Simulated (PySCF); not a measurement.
**Ra(CH3)2 at several levels of theory**

Computed with PySCF 2.14.0 (density fitting, no spin-orbit coupling) at the geometry relaxed with PBE0:

```xyz
9
Ra(CH3)2 (singlet)
Ra    0.0000    0.0000   -0.7440
C     2.1389    0.0000    0.9756
H     3.1400    0.0000    0.4971
H     2.1308    0.8797    1.6517
H     2.1308   -0.8797    1.6517
C    -2.1389    0.0000    0.9756
H    -3.1400    0.0000    0.4971
H    -2.1308   -0.8797    1.6517
H    -2.1308    0.8797    1.6517
```

| level | basis | state | HOMO (eV) | gap (eV) | charge on Ra1 (e) | dipole about the centre of mass (D) | largest force component (eV/Å) |
| --- | --- | --- | --- | --- | --- | --- | --- |
| PBE0 | Ra CRENBL with ECP78, C def2-SVP, H def2-SVP | singlet | -4.63 | 3.18 | 1.12 | 6.84 | 0.00 |
| M06-L | the same | singlet | -3.52 | 2.55 | 1.24 | 7.44 | 0.09 |
| PBE0 | Ra CRENBL with ECP78, C def2-TZVP, H def2-TZVP | singlet | -4.77 | 3.29 | 1.40 | 7.20 | 0.32 |

Charges are Mulliken's, which hang on the basis. The relaxation used the grid (50, 194), these runs (75, 302) or, all-electron (x2c bases, spin-free X2C Hamiltonian), (99, 590).

**Question.** What does TPSSh with Ra CRENBL with ECP78, C def2-SVP, H def2-SVP give here?

**Answer.** state singlet, HOMO (eV) -4.04, gap (eV) 2.42, charge on Ra1 (e) 1.11, dipole about the centre of mass (D) 6.68, largest force component (eV/Å) 0.17. Time: 7.6 s on 2 threads of Arm Neoverse V1, on a shared host, from an already converged density.

A frequency check found unstable modes (2, the lowest at -34 cm⁻¹), so the relaxed geometry is a saddle point, or these are noise.
